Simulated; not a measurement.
`C=CC[SiH](F)F` + `C=CS` → `C=CCSC=C` + `F[SiH2]F`  (substitution at a C–Si bond)

Gas-phase electronic energies from the program, PBE0-D4/def2-TZVP geometries. CCSD(T)/CBS is the MP2 limit (def2-TZVPP, def2-QZVPP) plus CCSD(T) − MP2 in def2-TZVPP, frozen cores. This one scheme is used for every species. DFT in def2-TZVPP. B3LYP here is the variant with VWN-RPA as its local correlation; programs differ in this. One conformer a species, not always the lowest.

```
             level  ΔE (kJ/mol)  difference from CCSD(T)/CBS
            PBE-D4         45.8                          1.4
           PBE0-D4         47.9                          3.5
          B3LYP-D4         45.9                          1.5
           ωB97X-V         47.5                          3.1
           ωB97M-V         49.8                          5.4
               PBE         47.8                          3.4
            r2SCAN         50.2                          5.8
     HF/def2-TZVPP         49.1                          4.7
    MP2/def2-TZVPP         40.3                         -4.1
SCS-MP2/def2-TZVPP         40.2                         -4.2
   CCSD/def2-TZVPP         48.0                          3.6
     HF/def2-QZVPP         48.7                          4.3
    MP2/def2-QZVPP         39.7                         -4.7
SCS-MP2/def2-QZVPP         39.8                         -4.6
      HF/CBS(def2)         48.6                          4.2
    CCSD/CBS(def2)         47.2                          2.8
       CCSD(T)/CBS         44.4                            0
```

Largest T1 diagnostic among the species: 0.012.

In def2-TZVPP, CCSD(T) changes the Hartree–Fock value by −3.9 kJ/mol (the triples alone add −2.8 kJ/mol) and MP2 changes it by −8.8 kJ/mol.

CCSD(T)/CBS has its own doubt, a few kJ/mol and more with outer-core shells, so smaller differences from it don't rank the levels.

Wall times of runs on species here (5 to 14 atoms): B97M-V/def2-TZVPP single point (3 runs), 1.8 to 18 s each on 4 threads; B3LYP-D4/def2-TZVPP single point (4 runs), 0.75 to 10 s each on 2 to 4 threads, plus one NVIDIA H100 GPU for one of the runs; PBE0-D4/def2-TZVP vibrational analysis (3 runs), 4.1 s to 5.9 min each on 4 threads; CCSD(T)/def2-QZVPP single point (2 runs), 11 s to 5.6 min each on 4 threads. They ran on various AMD EPYC, Arm Neoverse and Intel Xeon processors. The hosts and some GPUs were shared, and the program was a development build.
